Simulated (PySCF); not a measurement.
Ranking problems on computed properties.

Each SMILES stands for a single optimised conformer of the isolated species, non-relativistic unless stated. Electronic properties by PySCF.

The conformers computed, where there is a choice (atom-mapped SMILES and torsion angles):
- `[OH:1][B:2]([OH:3])[GeH2:4][SH:5]`: O1–B2–Ge4–S5 37°, H–O1–B2–O3 1°, H–O3–B2–O1 0°, H–S5–Ge4–B2 -33°
- `[CH3:1][B-:2]([CH3:3])([CH3:4])[PH2+:5][F:6]`: C1–B2–P5–F6 65°
- `[BH2:1][NH:2][BH:3][CH2:4][CH3:5]`: B1–N2–B3–C4 -179°, N2–B3–C4–C5 -1°
- `[CH3:1][C@@H:2]([GeH3:3])[GeH2:4][O:5][SiH3:6]`: C1–C2–Ge4–O5 -164°, C2–Ge4–O5–Si6 -69°
- `[Cl:1][SiH2:2][GeH2:3][GeH3:4]`: Cl1–Si2–Ge3–Ge4 -48°
- `[BH2:1][NH:2][CH:3]1[CH2:4][CH2:5][CH2:6]1`: B1–N2–C3–C4 129°
- `[CH3:1][O:2][C@@:3]1([CH2:4][OH:5])[CH:6][CH2:7]1`: C1–O2–C3–C4 -170°, O2–C3–C4–O5 -67°, H–O5–C4–C3 53°
- `[CH2:1][CH2:2][CH2:3][CH2:4][C:5](=[O:6])[OH:7]`: C1–C2–C3–C4 63°, C2–C3–C4–C5 72°, C3–C4–C5–O6 13°, H–O7–C5–C4 -179°
- `[CH2+:1][CH:2][C@@H:3]([F:4])[CH2:5][C:6]#[N:7]`: C1–C2–C3–F4 12°, C2–C3–C5–C6 42°
- `[CH3:1][C+:2]=[C:3][C:4](=[C:5]=[S:6])/[CH:7]=[CH:8]\[CH3:9]`: C3–C4–C7–C8 180°

Question: Rank by smallest rotational constant, highest first (PBE0-D3(BJ)/def2-SVP).
A. `BNBCC`
B. `[SiH2]([GeH2][GeH3])Cl`
C. `BNC1CCC1`
D. `[GeH3][Ge@H]([SiH3])[Cl]`
E. `O[B](O)[GeH2][SH]`
F. `C[C@@H]([GeH3])[GeH2][O][SiH3]`
G. `C[B-](C)(C)[PH2+]F`

Answer: A (2.199 GHz), C (1.992 GHz), G (1.697 GHz), E (1.196 GHz), D (0.750 GHz), B (0.665 GHz), F (0.573 GHz).

Give the two extremes of that set in cm⁻¹.

`C[C@@H]([GeH3])[GeH2][O][SiH3]`: 0.0191 cm⁻¹; `BNBCC`: 0.0734 cm⁻¹.

Question: Rank by isotropic g value, lowest first (unrestricted B3LYP/pcH-1, mean-field spin–orbit at GFN2-xTB geometries).
A. `[CH2+][CH][C@@H](F)CC#N` [radical]
B. `O=C(O)CCC[CH2]` [radical]
C. `C[C+]=[C]C(=C=S)/C=C\C` [radical]
D. `CO[C@@]1(CO)[CH]C1` [radical]

Answer: C (2.00116), B (2.00267), D (2.00287), A (2.00423).

Give the two extremes of that set as shifts from the free-electron value 2.002319.

`C[C+]=[C]C(=C=S)/C=C\C` [charge +1 and doublet state]: -1160 ppm; `[CH2+][CH][C@@H](F)CC#N` [charge +1 and doublet state]: +1920 ppm.

Cost: 11 timed runs behind this (inputs of 10 to 18 atoms) took 46 s to 8.1 min of wall time each (median 1.8 min), on one thread of various Arm Neoverse and Intel Xeon processors (where recorded). Some hosts were shared with other jobs.
